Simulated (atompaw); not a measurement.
Cf: one change to a PAW (atompaw) potential, before and after

californium, PAW, made with atompaw 4.2.0.5 (PBEsol, scalar-relativistic). Core [Xe] 4f14 5d10 6s2, reference 5f10 6p6 6d1 7s1 7p0. Waves: 7s (bound): rc 3.00 bohr; 7s channel at 3.2 Ry: rc 3.00 bohr; 6p (bound): rc 3.00 bohr; 7p (bound, empty): rc 2.95 bohr; 6d (bound): rc 3.00 bohr; 6d channel at 2.85 Ry: rc 3.00 bohr; 5f (bound): rc 1.10 bohr; 5f channel at 0.7 Ry: rc 1.10 bohr. Local part: troulliermartins scheme with l = 4 at 0 Ry, radius 2.65 bohr. Core correction: smooth core density matched at 2.85 bohr. Augmentation charge: sinc compensation charge, radius 2.80 bohr; PAW radius 3.00 bohr; waves and projectors: custom polynom gramschmidtortho.

Change: all radii scaled by about 0.85 (s 2.54, p 2.54, d 2.54, f 0.94 bohr); local potential troulliermartins scheme with l = 4 at 0 Ry, radius 2.24 bohr; augmentation sinc compensation charge, radius 2.38 bohr; PAW radius 2.54 bohr; waves and projectors: custom polynom gramschmidtortho; core correction smooth core density matched at 2.42 bohr.

Cutoffs: the cutoffs (Ry, on a coarse ladder) from which the occupation-weighted sum of valence levels, in a spherical-Bessel basis at the reference potential, stays within 10 and 1 mRy of its value at 400 Ry; they do not see the model core or the augmentation charge, which bear on the density cutoff.

Problem. What does the change do?

Solution. The potential gets harder (160 Ry and 260 Ry → 200 Ry and 300 Ry); both files keep a bound ghost (s). A smaller radius makes the pseudo-wave follow the all-electron one further in, where it bends more sharply, so more plane waves are needed.

```csv
quantity,base,changed
"cutoff, loose",160 Ry,200 Ry
"cutoff, tight",260 Ry,300 Ry
loose cutoff by channel (10 mRy a level),"s 6 Ry, p 8 Ry, d 8 Ry, f 90 Ry","s 6 Ry, p 10 Ry, d 8 Ry, f 110 Ry"
bound ghosts,s,s
lowest overlap eigenvalue by channel,"s 0.02, p 0.88, d 0.88, f 0.99","s 0.31, p 0.85, d 0.92, f 1.00"
```

 A true bound ghost makes a file unfit for plane-wave use even where its test errors are small: the radial tests pick states by their node count and pass the ghost by. The cutoffs see the waves, projectors and local potential, not the compensation charge or the core.

Two timed runs behind this took 67 s of wall time each, on one thread (processor not recorded).
